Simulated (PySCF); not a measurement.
H₃MgN, SMILES [NH2][MgH]. Heavy atoms are numbered as in [MgH:1][NH2:3]. Hydrogens are named by the atom that carries them.

Geometry optimised at B3LYP-D3(BJ)/def2-TZVP.

Calculation: PBE0/def2-TZVPD (PySCF).

Mulliken values depend strongly on the basis, most of all with diffuse functions as here. ESP charges are fitted to the potential on shells at 1.4 to 2.0 van der Waals radii. Atomic charges (e), one atom of each kind:

| atom | Mulliken | IAO | ESP fit | meta-Löwdin |
|---|---|---|---|---|
| Mg1 (MgH) | 0.39 | … | 1.10 | 1.23 |
| H on Mg1 | -0.17 | … | -0.47 | -0.48 |
| N3 (NH2) | -0.46 | … | -1.49 | -1.14 |
| H on N3 | 0.12 | … | 0.43 | 0.19 |

Q: What belongs in the gaps? (The exact figures need the calculation; the answer reports its results.)

A: 
- Mg1 (MgH), IAO: 1.37
- H on Mg1, IAO: -0.55
- N3 (NH2), IAO: -1.32
- H on N3, IAO: 0.25
